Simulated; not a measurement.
Reactions of `N=C=C[O][AlH2]`.

Computed with an electronic-structure code on PBE0-D4/def2-TZVP structures; ΔE is electronic, products minus reactants. CCSD(T)/CBS is the MP2 limit (def2-TZVPP, def2-QZVPP) plus CCSD(T) − MP2 in def2-TZVPP, frozen cores. This one scheme is used for every species. Functionals use def2-TZVPP. For Br, Ga outer-core shells are correlated without core-valence functions, which leaves a few kJ/mol of doubt a bond. Scalar relativity is left out up to krypton. One conformer a species, not always the lowest. Close contacts that the SMILES don't draw, and that count in the energies: Al···F 2.01 Å in `CB(F)[NH][AlH2]`.

| reaction | CCSD/CBS(def2) (eV) | B2PLYP (eV) | B97M-V (eV) | CCSD(T)/CBS(def2) (eV) |
| --- | --- | --- | --- | --- |
| `N=C=C[O][AlH2]` + `N[SiH2]S` → `N[SiH2][S][AlH2]` + `N=C=CO` | 0.15 | 0.20 | 0.13 | 0.12 |
| `N=C=C[O][AlH2]` + `[OH][GaH2]` → `[AlH2][O][GaH2]` + `N=C=CO` | -0.11 | -0.11 | -0.11 | -0.10 |
| `N=C=C[O][AlH2]` + `CB(N)F` → `CB(F)[NH][AlH2]` + `N=C=CO` | 0.53 | 0.60 | 0.54 | 0.50 |
| `N=C=C[O][AlH2]` + CH₃OH → `COC=C=N` + `[OH][AlH2]` | -0.13 | -0.14 | -0.14 | -0.13 |
| `N=C=C[O][AlH2]` + `[CH3][AlH][OH]` → `[OH][AlH][AlH2]` + `COC=C=N` | 2.39 | 2.44 | 2.45 | 2.40 |
| `N=C=C[O][AlH2]` + `N[SiH2]F` → `F[SiH2][NH][AlH2]` + `N=C=CO` | 0.40 | 0.43 | 0.40 | 0.39 |
| `N=C=C[O][AlH2]` + `CCN` → `CC[NH][AlH2]` + `N=C=CO` | 0.47 | 0.47 | 0.45 | 0.45 |
| `N=C=C[O][AlH2]` + H–F → `[F][AlH2]` + `N=C=CO` | -0.47 | -0.50 | -0.52 | -0.46 |
| `N=C=C[O][AlH2]` + HBr → `N=C=CBr` + `[OH][AlH2]` | -0.38 | -0.39 | -0.35 | -0.39 |

Largest T1 diagnostic: 0.015, for `N=C=C[O][AlH2]`.

Wall-clock times of runs on species here (2 to 12 atoms): PBE0-D4/def2-TZVPP single point (21 runs), 0.15 to 5.5 s each; B97M-V/def2-TZVPP single point (21 runs), 0.45 to 15 s each; PBE0-D4/def2-TZVP relaxation (21 runs), 0.76 s to 3.4 min each; PBE0-D4/def2-TZVP vibrational analysis (21 runs), 1.2 s to 3.7 min each. They ran on 2 to 4 threads of various AMD EPYC, Arm Neoverse and Intel Xeon processors (where recorded). Some hosts were shared with other jobs. The program was a development build.
